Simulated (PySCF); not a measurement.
A series of related molecules.

All values: PBE0/pcSseg-1 (PySCF) at GFN2-xTB geometries, gas phase, one conformer each.

**Question.** Rank by the lowest IAO charge on any atom, highest value first.
A. `C[Si@@H]1[SiH2]N([SiH3])[Si@H]1O[SiH3]`
B. `[SiH3]N([SiH3])[Si@@H]1O[SiH2]C[SiH2]1`
C. `C[SiH2][Si@H](O[SiH3])N(C)[SiH3]`

**Answer.** C (-0.892 e), A (-1.024 e), B (-1.049 e).

**Question.** Rank by dipole moment, lowest first.
A. `[SiH3:1][O:2][Si@H:3]1[SiH2:4][CH2:5][SiH2:6][N:7]1[SiH3:8]` with Si1–O2–Si3–Si4 -92°, O2–Si3–Si4–C5 118°, Si3–Si4–C5–Si6 7°, Si4–C5–Si6–N7 -13°, C5–Si6–N7–Si8 -165°
B. `[CH3:1][CH2:2][Si@H:3]([O:4][SiH3:5])[N:6]([SiH3:7])[SiH3:8]` with C1–C2–Si3–O4 178°, C2–Si3–O4–Si5 -160°, C2–Si3–N6–Si7 47°
C. `[CH3:1][SiH2:2][Si@@H:3]([OH:4])[N:5]([SiH3:6])[SiH3:7]` with C1–Si2–Si3–O4 64°, Si2–Si3–O4–H 169°, Si2–Si3–N5–Si6 88°
D. `[SiH3:1][N:2]([SiH3:3])[Si@@H:4]1[O:5][SiH2:6][CH2:7][SiH2:8]1` with Si1–N2–Si4–O5 -170°, N2–Si4–O5–Si6 -124°, Si4–O5–Si6–C7 -3°, O5–Si6–C7–Si8 10°, Si6–C7–Si8–Si4 -11°

**Answer.** B (0.32 D), A (0.82 D), C (1.05 D), D (1.21 D).

All values together:

| SMILES | change | formula | μ (D) | HOMO (eV) | LUMO (eV) | lowest IAO charge (e) | highest IAO charge (e) | lowest Hirshfeld charge (e) | highest Hirshfeld charge (e) |
| --- | --- | --- | --- | --- | --- | --- | --- | --- | --- |
| C[SiH2][Si@H](O[SiH3])N([SiH3])[SiH3] | parent | CH15NOSi5 | 0.84 | -7.60 | -0.39 | -1.035 (N) | +0.951 (Si) | -0.347 (N) | +0.388 (Si) |
| CC[Si@H](O[SiH3])N([SiH3])[SiH3] | Si replaced by C | C2H15NOSi4 | 0.32 | -7.70 | -0.05 | -1.035 (N) | +1.205 (Si) | -0.344 (N) | +0.439 (Si) |
| C[SiH2][Si@H](O[SiH3])N(C)[SiH3] | Si replaced by C | C2H15NOSi4 | 1.12 | -7.02 | -0.19 | -0.892 (O) | +0.951 (Si) | -0.308 (O) | +0.387 (Si) |
| [SiH3]N([SiH3])[Si@@H]1O[SiH2]C[SiH2]1 | ring closed by a new Si-C bond | CH13NOSi5 | 1.21 | -7.21 | -0.41 | -1.049 (N) | +1.004 (Si) | -0.352 (N) | +0.403 (Si) |
| [SiH3]O[Si@H]1[SiH2]C[SiH2]N1[SiH3] | ring closed by a new Si-C bond | CH13NOSi5 | 0.82 | -7.47 | -0.40 | -1.039 (N) | +0.955 (Si) | -0.349 (N) | +0.388 (Si) |
| C[SiH2][Si@H]1O[SiH2][SiH2]N1[SiH3] | ring closed by a new Si-Si bond | CH13NOSi5 | 0.96 | -7.19 | -0.74 | -1.036 (N) | +0.973 (Si) | -0.351 (N) | +0.355 (Si) |
| C[SiH2][Si@@H](O)N([SiH3])[SiH3] | terminal Si group replaced by H | CH13NOSi4 | 1.05 | -7.29 | -0.31 | -1.043 (N) | +0.969 (Si) | -0.351 (N) | +0.353 (Si) |
| C[Si@@H]1[SiH2]N([SiH3])[Si@H]1O[SiH3] | ring closed by a new Si-Si bond | CH13NOSi5 | 1.14 | -7.36 | -0.86 | -1.024 (N) | +0.952 (Si) | -0.350 (N) | +0.385 (Si) |

Conformers: `[CH3:1][SiH2:2][Si@H:3]([O:4][SiH3:5])[N:6]([SiH3:7])[SiH3:8]` with C1–Si2–Si3–O4 153°, Si2–Si3–O4–Si5 -145°, Si2–Si3–N6–Si7 -144°; `[CH3:1][CH2:2][Si@H:3]([O:4][SiH3:5])[N:6]([SiH3:7])[SiH3:8]` with C1–C2–Si3–O4 178°, C2–Si3–O4–Si5 -160°, C2–Si3–N6–Si7 47°; `[CH3:1][SiH2:2][Si@H:3]([O:4][SiH3:5])[N:6]([CH3:7])[SiH3:8]` with C1–Si2–Si3–O4 161°, Si2–Si3–O4–Si5 -68°, Si2–Si3–N6–C7 -144°; `[SiH3:1][N:2]([SiH3:3])[Si@@H:4]1[O:5][SiH2:6][CH2:7][SiH2:8]1` with Si1–N2–Si4–O5 -170°, N2–Si4–O5–Si6 -124°, Si4–O5–Si6–C7 -3°, O5–Si6–C7–Si8 10°, Si6–C7–Si8–Si4 -11°; `[SiH3:1][O:2][Si@H:3]1[SiH2:4][CH2:5][SiH2:6][N:7]1[SiH3:8]` with Si1–O2–Si3–Si4 -92°, O2–Si3–Si4–C5 118°, Si3–Si4–C5–Si6 7°, Si4–C5–Si6–N7 -13°, C5–Si6–N7–Si8 -165°; `[CH3:1][SiH2:2][Si@H:3]1[O:4][SiH2:5][SiH2:6][N:7]1[SiH3:8]` with C1–Si2–Si3–O4 156°; `[CH3:1][SiH2:2][Si@@H:3]([OH:4])[N:5]([SiH3:6])[SiH3:7]` with C1–Si2–Si3–O4 64°, Si2–Si3–O4–H 169°, Si2–Si3–N5–Si6 88°; `[CH3:1][Si@@H:2]1[SiH2:3][N:4]([SiH3:5])[Si@H:6]1[O:7][SiH3:8]` with N4–Si6–O7–Si8 7°.

**Question.** Give the shifts from the parent, `C[SiH2][Si@H](O[SiH3])N([SiH3])[SiH3]`.

**Answer.** 
| SMILES | change in μ (D) | change in HOMO (eV) | change in LUMO (eV) |
| --- | --- | --- | --- |
| CC[Si@H](O[SiH3])N([SiH3])[SiH3] | -0.52 | -0.10 | +0.34 |
| C[SiH2][Si@H](O[SiH3])N(C)[SiH3] | +0.28 | +0.58 | +0.20 |
| [SiH3]N([SiH3])[Si@@H]1O[SiH2]C[SiH2]1 | +0.37 | +0.39 | -0.02 |
| [SiH3]O[Si@H]1[SiH2]C[SiH2]N1[SiH3] | -0.02 | +0.13 | -0.01 |
| C[SiH2][Si@H]1O[SiH2][SiH2]N1[SiH3] | +0.12 | +0.41 | -0.35 |
| C[SiH2][Si@@H](O)N([SiH3])[SiH3] | +0.21 | +0.31 | +0.08 |
| C[Si@@H]1[SiH2]N([SiH3])[Si@H]1O[SiH3] | +0.30 | +0.24 | -0.47 |

Cost: 8 timed runs behind this (PBE0/pcSseg-1 NMR shielding; inputs of 20 to 23 atoms) took 45 to 99 s of wall time each (median 70 s), on one thread of Arm Neoverse V1 or Arm Neoverse V2. The hosts were shared with other jobs.
